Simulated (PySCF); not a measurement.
Isomers of C8H10N2Si, one conformer each; single-point electronic energies without zero-point terms and without any empirical dispersion term.

All values: PBE0/pcSseg-1 (PySCF, non-relativistic), each on one gas-phase PBE0-D3(BJ)/def2-SVP geometry that isn't relaxed in the solvent. The solvent is an IEF-PCM continuum (Bondi radii, 1.10 Å for H, scaled by 1.2). Specific hydrogen bonds and non-electrostatic terms are outside this model.

```json
{"isomer": "`[SiH3]Cc1cn2ccccc2n1`", "relative energy, gas (kcal/mol)": "0.0", "dipole (D)": "3.18"}
{"isomer": "`C1CC1([SiH2]n1cccc1)C#N`", "relative energy, gas (kcal/mol)": "20.6", "dipole (D)": "4.44"}
{"isomer": "`C=C(C)C#Cc1nccn1[SiH3]`", "relative energy, gas (kcal/mol)": "45.2", "dipole (D)": "3.31"}
{"isomer": "`C#CC1=CN([SiH2]C2CC2)C=N1`", "relative energy, gas (kcal/mol)": "49.9", "dipole (D)": "5.01"}
{"isomer": "`C#CCC(=C)c1cncn1[SiH3]`", "relative energy, gas (kcal/mol)": "56.2", "dipole (D)": "3.16"}
```

Q: How do the relative energies look in cyclohexane (ε = 2.017)?

A: 
```csv
isomer,"relative energy, solvent (kcal/mol)",E(solvent) − E(gas) (kcal/mol),dipole in solvent (D)
`[SiH3]Cc1cn2ccccc2n1`,0.0,-2.8,3.67
`C1CC1([SiH2]n1cccc1)C#N`,19.7,-3.7,5.10
`C=C(C)C#Cc1nccn1[SiH3]`,45.1,-2.9,3.80
`C#CC1=CN([SiH2]C2CC2)C=N1`,48.8,-3.9,5.58
`C#CCC(=C)c1cncn1[SiH3]`,55.3,-3.6,3.63
```

The order is unchanged. Conformers: `[SiH3:1][CH2:2][c:3]1[cH:4][n:5]2[cH:6][cH:7][cH:8][cH:9][c:10]2[n:11]1` with Si1–C2–C3–C4 96°; `[N:1]#[C:2][C:3]1([SiH2:4][n:5]2[cH:6][cH:7][cH:8][cH:9]2)[CH2:10][CH2:11]1` with C2–C3–Si4–N5 70°, C3–Si4–N5–C6 97°; `[CH:1]#[C:2][c:3]1[cH:4][n:5]([SiH2:6][CH:7]2[CH2:8][CH2:9]2)[cH:10][n:11]1` with C4–N5–Si6–C7 -159°, N5–Si6–C7–C8 -151°; `[CH:1]#[C:2][CH2:3][C:4](=[CH2:5])[c:6]1[cH:7][n:8][cH:9][n:10]1[SiH3:11]` with C2–C3–C4–C5 -117°, C3–C4–C6–C7 28°. `C#CC1=CN([SiH2]C2CC2)C=N1` gains most from the continuum, and it has the largest gas-phase dipole. The gains span 1.1 kcal/mol, the gas-phase energies 56.2 kcal/mol.

Timing: 10 timed runs behind this (PBE0/pcSseg-1 NMR shielding; inputs of 21 atoms) needed 45 s to 2.1 min of wall time each (median 54 s), on one thread of Arm Neoverse N1 or Arm Neoverse V2. The hosts were shared, so the times are rough.
